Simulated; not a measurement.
Results of a calculation; reference values are marked as such.
Species: the thorium ion Th6+. Configuration: [Hg] 6p(1/2: 2, 3/2: 2) (the NIST ground configuration).

Level of theory: Dirac Kohn-Sham, PBE, spin-unpolarised, spherical densities, finite nucleus; Fermi nuclear charge, rms radius 5.7848 fm (a radial shooting solver on a logarithmic mesh with Libxc functionals).

Energy parts (eV):
total: -721509.52
kinetic: 872536.49
electron-nucleus: -1846416.13
Hartree: 264814.13
exchange-correlation: -12444.01

Orbitals (lengths in bohr, moments of r in powers of bohr; r(max) is where P^2 peaks):
[
 {"orbital": "1s1/2", "occ.": "2", "eigenvalue (eV)": "-109727.3", "<r^2>": "0.0002787", "r(max)": "0.008453", "small-component weight": "1.21e-01"},
 {"orbital": "2s1/2", "occ.": "2", "eigenvalue (eV)": "-20378.04", "<r^2>": "0.004121", "r(max)": "0.05021", "small-component weight": "2.84e-02"},
 {"orbital": "2p1/2", "occ.": "2", "eigenvalue (eV)": "-19656.09", "<r^2>": "0.002849", "r(max)": "0.03602", "small-component weight": "2.85e-02"},
 {"orbital": "2p3/2", "occ.": "4", "eigenvalue (eV)": "-16223.50", "<r^2>": "0.004017", "r(max)": "0.04469", "small-component weight": "2.43e-02"},
 {"orbital": "3s1/2", "occ.": "2", "eigenvalue (eV)": "-5153.278", "<r^2>": "0.02664", "r(max)": "0.1415", "small-component weight": "9.71e-03"},
 {"orbital": "3p1/2", "occ.": "2", "eigenvalue (eV)": "-4821.232", "<r^2>": "0.02397", "r(max)": "0.1312", "small-component weight": "9.67e-03"},
 {"orbital": "3p3/2", "occ.": "4", "eigenvalue (eV)": "-4035.066", "<r^2>": "0.03013", "r(max)": "0.1484", "small-component weight": "8.44e-03"},
 {"orbital": "3d3/2", "occ.": "4", "eigenvalue (eV)": "-3498.222", "<r^2>": "0.02267", "r(max)": "0.1144", "small-component weight": "8.33e-03"},
 {"orbital": "3d5/2", "occ.": "6", "eigenvalue (eV)": "-3336.854", "<r^2>": "0.02432", "r(max)": "0.1190", "small-component weight": "8.02e-03"},
 {"orbital": "4s1/2", "occ.": "2", "eigenvalue (eV)": "-1341.920", "<r^2>": "0.1243", "r(max)": "0.3156", "small-component weight": "3.49e-03"},
 {"orbital": "4p1/2", "occ.": "2", "eigenvalue (eV)": "-1192.576", "<r^2>": "0.1243", "r(max)": "0.3116", "small-component weight": "3.39e-03"},
 {"orbital": "4p3/2", "occ.": "4", "eigenvalue (eV)": "-989.9327", "<r^2>": "0.1524", "r(max)": "0.3454", "small-component weight": "2.92e-03"},
 {"orbital": "4d3/2", "occ.": "4", "eigenvalue (eV)": "-749.0090", "<r^2>": "0.1529", "r(max)": "0.3337", "small-component weight": "2.71e-03"},
 {"orbital": "4d5/2", "occ.": "6", "eigenvalue (eV)": "-711.5098", "<r^2>": "0.1620", "r(max)": "0.3435", "small-component weight": "2.59e-03"},
 {"orbital": "4f5/2", "occ.": "6", "eigenvalue (eV)": "-395.5389", "<r^2>": "0.1587", "r(max)": "0.2942", "small-component weight": "2.25e-03"},
 {"orbital": "4f7/2", "occ.": "8", "eigenvalue (eV)": "-385.9753", "<r^2>": "0.1633", "r(max)": "0.2985", "small-component weight": "2.20e-03"},
 {"orbital": "5s1/2", "occ.": "2", "eigenvalue (eV)": "-343.2687", "<r^2>": "0.5442", "r(max)": "0.6609", "small-component weight": "1.09e-03"},
 {"orbital": "5p1/2", "occ.": "2", "eigenvalue (eV)": "-286.2418", "<r^2>": "0.5947", "r(max)": "0.6817", "small-component weight": "1.00e-03"},
 {"orbital": "5p3/2", "occ.": "4", "eigenvalue (eV)": "-239.6668", "<r^2>": "0.7288", "r(max)": "0.7531", "small-component weight": "8.45e-04"},
 {"orbital": "5d3/2", "occ.": "4", "eigenvalue (eV)": "-155.6798", "<r^2>": "0.9351", "r(max)": "0.8200", "small-component weight": "6.63e-04"},
 {"orbital": "5d5/2", "occ.": "6", "eigenvalue (eV)": "-148.7609", "<r^2>": "0.9918", "r(max)": "0.8437", "small-component weight": "6.30e-04"},
 {"orbital": "6s1/2", "occ.": "2", "eigenvalue (eV)": "-103.7617", "<r^2>": "2.442", "r(max)": "1.394", "small-component weight": "2.93e-04"},
 {"orbital": "6p1/2", "occ.": "2", "eigenvalue (eV)": "-86.1028", "<r^2>": "2.907", "r(max)": "1.506", "small-component weight": "2.48e-04"},
 {"orbital": "6p3/2", "occ.": "2", "eigenvalue (eV)": "-76.6528", "<r^2>": "3.509", "r(max)": "1.662", "small-component weight": "2.11e-04"}
]

The highest occupied level is 6p3/2 at -76.653 eV. For comparison, the ionisation energy in NIST's Atomic Spectra Database is 82 eV (theoretical). In exact Kohn-Sham theory the highest level is minus the ionisation energy, but local and semilocal functionals leave it too shallow, through self-interaction and a potential that decays too fast; potentials with the right tail come closer.

Beside tabulated values, note that spin-unpolarised runs miss the spin-polarisation part of the exchange energy of open shells.

Cost: the calculation behind this took 0.16 s (wall time) on one thread (processor not recorded).
